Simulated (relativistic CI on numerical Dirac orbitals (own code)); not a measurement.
**Sensitivity of the levels of Es IX to α and to the nuclear radius**

These numbers are calculated, not measured: Dirac-Coulomb-Breit CI, separate exchange-only KLI orbitals for each configuration, derivatives by finite differences, unscaled Slater integrals, QED left out (own radial code, finite nucleus).

CI space (outside the closed core [Xe] 4f14 5d10 6p6): 5f⁵6s², 5f⁴6s²7s, 5f³6s²7s², 5f⁴6s7s², 5f⁵7s². Levels of other configurations are missing.

With x = (α/α₀)² − 1 an excitation energy changes as ω = ω₀ + qx; K = 2q/ω₀ is the relative enhancement. Terms are leading LS components, so labels can repeat. The field-shift factor is F = δν/δ⟨r²⟩ for the transition from the lowest level.

Lowest level 5f⁵6s² ⁶H°5/2.

| Level | ω₀ (cm⁻¹) | q (cm⁻¹) | K | F (GHz/fm²) |
| --- | --- | --- | --- | --- |
| 5f⁵6s² ⁶H°7/2 | 8347.0 | 11500 | 2.76 | 4.23 |
| 5f⁵6s² ⁶F°5/2 | 14578.6 | 7306 | 1 | 3.92 |
| 5f⁵6s² ⁶H°9/2 | 15192.9 | 17890 | 2.35 | 6.86 |
| 5f⁵6s² ⁶F°3/2 | 15316.0 | 9884 | 1.29 | 4.71 |
| 5f⁵6s² ⁶F°1/2 | 16539.8 | 12730 | 1.54 | 5.64 |
| 5f⁵6s² ⁶H°11/2 | 20437.5 | 19970 | 1.95 | 8.12 |
| 5f⁵6s² ⁶F°7/2 | 21844.5 | 16170 | 1.48 | 7.26 |
| 5f⁵6s² ⁶H°13/2 | 24321.8 | 19030 | 1.56 | 8.38 |
| 5f⁵6s² ⁴I°15/2 | 24860.4 | 10140 | 0.816 | 6.09 |
| 5f⁵6s² ⁶F°9/2 | 28047.8 | 19790 | 1.41 | 9.04 |
| 5f⁵6s² ⁶F°5/2 | 30044.6 | 18640 | 1.24 | 9.07 |
| 5f⁵6s² ⁴M°15/2 | 32558.9 | 21920 | 1.35 | 10.3 |
| 5f⁵6s² ⁶F°11/2 | 33363.8 | 20770 | 1.25 | 10 |
| 5f⁵6s² ⁴F°3/2 | 33806.1 | 19530 | 1.16 | 9.84 |
| 5f⁵6s² ⁴I°9/2 | 35166.1 | 15030 | 0.855 | 8.81 |
| 5f⁵6s² ⁴L°13/2 | 35609.0 | 17510 | 0.984 | 9.51 |
| 5f⁵6s² ⁴K°11/2 | 35781.1 | 18000 | 1.01 | 9.66 |
| 5f⁵6s² ⁴P°5/2 | 37056.4 | 13520 | 0.73 | 8.57 |
| 5f⁵6s² ⁴G°7/2 | 38933.7 | 22300 | 1.15 | 11.3 |
| 5f⁵6s² ⁴M°17/2 | 40024.4 | 19750 | 0.987 | 10.7 |
| 5f⁵6s² ²P°1/2 | 40923.4 | 14360 | 0.702 | 9.39 |
| 5f⁵6s² ⁶P°3/2 | 43074.6 | 15710 | 0.73 | 9.9 |
| 5f⁵6s² ⁴G°9/2 | 44979.1 | 21610 | 0.961 | 11.9 |

At this charge configurations can still be misplaced by up to about 7 % of their energy. Terms inside the open d or f shell come out 10 to 20 % too wide with unscaled integrals. Levels and lines within the n = 5 or 6 shells can be off by up to 10 % or somewhat more, and those that change n by about 2 %, since core polarisation is missing.
